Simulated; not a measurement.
Ideal-gas functions of `[F][Sb]([SiH3])[Cl]` at 400 K and 1 bar, from a frequency run at PBE0-D4/def2-TZVP.

Molar mass 207.32 g/mol, point group C1 (symmetry number 1), electronic degeneracy 1, moments of inertia 209.254, 271.881, 367.994 u Å². Harmonic wavenumbers (cm⁻¹, unscaled): 84, 103, 126, 164, 297, 364, 466, 472, 607, 837, 925, 931, 2215, 2234, 2255.

Use S(trans) = R[1.5 ln M + 2.5 ln T − 1.1517]; rotational temperatures θ = 24.2544 K / I; S(rot) = R[ln(√π/σ · √(T³/θAθBθC)) + 1.5]; for each mode x = 1.438777 ν̃/T, S = R[x/(eˣ − 1) − ln(1 − e⁻ˣ)] and H = RT x/(eˣ − 1); 1 cm⁻¹ = 0.0119627 kJ/mol; R = 8.31446 J/(mol·K).

**Question.** By hand: the entropy, in J/(mol·K).

**Answer.** Translation 181.5. Rotation: θ = 0.1159, 0.0892, 0.0659 K, giving 122.3. Vibration, mode by mode: 18.30, 16.62, 14.97, 12.82, 8.15, 6.64, 4.93, 4.85, 3.30, 1.72, 1.33, 1.31, 0.03, 0.02, 0.02, in all 95.0. Electronic 0.0. Sum 398.8 J/(mol·K).

**Question.** By hand: H − E and G − E in kJ/mol, counted from the electronic energy.

**Answer.** Zero-point energy ½ × 12080 × 0.0119627 = 72.3; thermal vibration 19.0; translation, rotation and pV give 4 RT = 13.3. H − E = 104.6 kJ/mol, and G − E = 104.6 − 400 × 398.8/1000 = -54.9 kJ/mol.

Vibration gives 24 % of the entropy, 49.9 J/(mol·K) of it from the modes under 150 cm⁻¹: soft modes count most, and the harmonic formula is weakest for them. The sum counts one conformer and one mirror image; others add a mixing term.

Wall times of runs on this molecule (7 atoms): PBE0-D4/def2-TZVP relaxation, 22 s; PBE0-D4/def2-TZVP vibrational analysis, 74 s. They ran on 4 threads of AMD EPYC 7B13. The hosts were shared with other jobs. The program was a development build.
